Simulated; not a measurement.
Two structures of CH₅BF₂, closed shell, reached by relaxing down either side of one saddle point (PBE0-D4/def2-TZVP). Energies are electronic, without zero-point energy. Program: an electronic-structure code. Basis: def2-TZVPP and def2-QZVPP. Cores are frozen in the correlated methods. Extrapolation: Hartree–Fock as exp(−7.88 √X), correlation as X^−2.97. First:

```xyz
9
angstrom
B -0.8121 -0.4168 0.0687
C -0.3556 0.9865 -0.4205
F -0.9188 -1.4477 -0.7539
F -1.1532 -0.6466 1.3264
H 2.1753 -0.9332 0.6054
H 1.8696 -1.5792 0.8217
H -1.2376 1.5523 -0.7424
H 0.1198 1.5622 0.3746
H 0.3126 0.9222 -1.2800
```

Second:

```
9
angstrom
B -0.4114 -1.6337 0.7675
C 0.3602 1.2995 -0.6141
F -1.1862 -1.9241 -0.2530
F -0.9487 -1.0152 1.7945
H 1.2871 0.7347 -0.5102
H 0.7403 -1.9368 0.7685
H -0.3361 0.7507 -1.2481
H -0.0844 1.4616 0.3678
H 0.5791 2.2631 -1.0729
```

Task: Which bonds change from the first to the second?

Result: CH₃BF₂ ([CH3][B]([F])[F]) + H₂ → BHF₂ ([F][BH][F]) + CH₄; bonds formed: B1–H6, C2–H5; bonds broken: B1–C2, H5–H6.

Task: Give the saddle point's structure and its height above each. (To be estimated.)

Result: The calculation gives: 2.135 eV above the first and 2.299 eV above the second (CCSD(T) at an estimated basis limit (MP2 extrapolated from triple and quadruple zeta, plus CCSD(T) − MP2 in triple zeta)).
B1  (-0.231, -0.774, 0.273)
C2  (0.042, 0.854, -0.324)
F3  (-0.697, -1.546, -0.736)
F4  (-0.934, -0.710, 1.428)
H5  (0.901, -0.196, 0.173)
H6  (1.012, -1.186, 0.568)
H7  (-1.027, 0.991, -0.512)
H8  (0.362, 1.603, 0.400)
H9  (0.572, 0.964, -1.271)
(Å)

The T1 diagnostic stays at or below 0.013. The start structure is not quite a true minimum (one mode of 79i cm⁻¹).

Labels in which every atom is bracketed show which atoms are joined, not bond orders.

For scale, one of the runs: CCSD(T)/def2-TZVPP, 194 basis functions, launched by `dft run in.yaml --threads 4 --pin off --events-out ev --progress --plain --max-ram 9574MiB`. Time: 53 s of wall clock on 4 CPU threads of an Arm Neoverse V1; the host was shared. Peak host memory: 2.4 GiB.
